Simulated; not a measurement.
An input meant for the cluster BiTe₂ (charge 0, doublet).

```yaml
crystal:
  periodic: [false, false, false]
  atoms:
    - {symbol: Bi, position_ang: [0.948632, 0.364312, 1.318914]}
    - {symbol: Te, position_ang: [-1.244950, -1.061915, 0.137840]}
    - {symbol: Te, position_ang: [0.296317, 0.697604, -1.456754]}
basis:
  gaussian: {orbitals: def2-SVPD, final_grid: {core_spheres: 1, valence_spheres: 1, degree: 3}}
magnetization: {spin_polarized: true, initial_magnetization: 1}
hamiltonian: {xc: {name: r2SCAN}}
scf: {lower_state_search: light}
output: {forces: true}
```

```sh
$ dft run in.yaml --threads 4 --pin off --events-out ev --progress --plain --max-ram 3916MiB
```

Output, abridged:

```
Functional definition: r2SCAN
1088 factors; their error is unknown
mean field evaluation 1: about -20436.4771 eV, gradient 9.0e0 eV
mean field evaluation 2: about -20425.3951 eV, gradient 3.4e1 eV
mean field evaluation 4: about -20437.2338 eV, gradient 1.3e0 eV
mean field evaluation 8: about -20398.4146 eV, gradient 1.9e2 eV
mean field evaluation 16: about -20554.3323 eV, gradient 1.6e-4 eV
mean field evaluation 32: about -20550.8032 eV, gradient 2.1e0 eV
mean field evaluation 64: about -20551.2630 eV, gradient 1.4e-2 eV
mean field -20554.33232693 eV, -755.3577807879 hartree, gradient 2.1e-5 eV, S^2 0.755145; 0 other end points of the search recorded, 0 dependent functions left out
reference -20554.33240524 eV, -755.3577836658 hartree; 36, 35 occupied and 66, 67 virtual orbitals, 1088 factors
Total energy: -20554.33240524 eV, -755.3577836658 hartree
Atom 0 at     0.948632     0.364312     1.318914 Å, force    -3.981156    -1.528941    -5.535058 eV/Å
Atom 1 at    -1.244950    -1.061915     0.137840 Å, force     4.283574     3.382146     0.395263 eV/Å
Atom 2 at     0.296317     0.697604    -1.456754 Å, force    -0.302417    -1.853205     5.139795 eV/Å
Dipole moment:    -0.069301    -0.026616    -0.096347 e Å
```

In this input the integration grid is far too coarse. Self-consistency was reached. The result belongs to that input, not to the species as meant.

In the def2 sets Bi, Te take a core potential; there is no spin–orbit coupling.

Timing: the run behind this (3 atoms in its input) took 7.5 s of wall time on 4 threads of Arm Neoverse V1. The host was shared with other jobs. The program was a development build.
